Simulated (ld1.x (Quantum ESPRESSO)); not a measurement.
## PBE ultrasoft dataset for Ru, scalar-relativistic all-electron reference.

| Item | Value |
| --- | --- |
| Element | Ru |
| Generator | ld1.x (Quantum ESPRESSO) 7.5 |
| Type | ultrasoft |
| Functional | PBE |
| Relativity | scalar-relativistic |
| Frozen core | [Ar] 3d10 |
| Valence charge | 16 |
| Reference configuration | 4s2 4p6 4d7 5s0.75 5p0.25 |
| Partial waves | 4s (bound): rcut 1.60, rcutus 1.75 bohr; 5s (bound): rcut 1.60, rcutus 1.75 bohr; 4p (bound): rcut 1.60, rcutus 1.90 bohr; 5p (bound): rcut 1.60, rcutus 1.90 bohr; 4d (bound): rcut 0.95, rcutus 1.25 bohr; 4d channel at 0.05 Ry: rcut 0.95, rcutus 1.25 bohr |
| Local potential | all-electron potential smoothed inside 1.30 bohr (lloc = -1) |
| Core correction | Bessel-smoothed model core inside 0.85 bohr |
| Augmentation charge | built from norm-conserving waves at rcut, not smoothed further |

(1) Is a potential produced?

Answers

(1) No. ld1.x (Quantum ESPRESSO) 7.5 stopped with "run_pseudo: Errors in PS-KS equation": the pseudo-atom solver did not find the valence states with the expected number of nodes, which is the usual sign of a ghost state. Before that it printed "Warning: n=1, l=0 expected 0 nodes, found 1".

The calculation behind this lasted 1.4 s of wall time on one thread (processor not recorded).
